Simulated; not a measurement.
Cl I, 17 electrons, occupied as [Ne] 3s2 3p3 4p2 (not the ground configuration). All-electron calculation, non-relativistic Kohn-Sham, r2SCAN, spin-unpolarised, spherical densities, point nucleus; meta-GGA in the generalised Kohn-Sham scheme. Program: a radial shooting solver on a logarithmic mesh with Libxc functionals.

Radial electron density D(r) = 4 pi r^2 rho(r):

```
   r/bohr * D(r) (the largest magnitude, 19.6, reaches the edge; | marks zero)
 0.006774 |   *
 0.007823 |    *
 0.008963 |      *
  0.01027 |       *
  0.01186 |          *
  0.01359 |            *
  0.01557 |               *
  0.01798 |                   *
   0.0206 |                       *
   0.0236 |                           *
  0.02725 |                                 *
  0.03122 |                                     *
  0.03606 |                                           *
  0.04131 |                                               *
  0.04733 |                                                   *
  0.05466 |                                                     *
  0.06262 |                                                      *
  0.07174 |                                                     *
  0.08285 |                                                  *
  0.09492 |                                              *
   0.1088 |                                          *
   0.1256 |                                      *
   0.1439 |                                    *
   0.1662 |                                     *
   0.1904 |                                       *
   0.2181 |                                            *
   0.2519 |                                                 *
   0.2886 |                                                     *
   0.3307 |                                                     *
   0.3819 |                                                 *
   0.4375 |                                          *
   0.5053 |                                *
   0.5789 |                       *
   0.6632 |               *
   0.7659 |          *
   0.8775 |         *
    1.005 |         *
    1.161 |          *
     1.33 |          *
    1.524 |         *
     1.76 |       *
    2.016 |    *
    2.329 |  *
    2.668 | *
    3.057 |*
     3.53 |*
    4.044 |*
    4.634 |*
    5.351 |*
    6.131 |*
    7.024 |*
    8.112 *
    9.294 *
    10.73 *
     12.3 *
    14.09 *
    16.27 *
```

D(r) has 4 maxima, at r = 0.0621, 0.315, 1.26, 4.94 bohr, and minima at 0.152, 0.906, 3.45 bohr, inside which lie 2.18, 10.37, 15.15 electrons.

The calculation behind this needed 0.06 s (wall time) on one thread (processor not recorded).
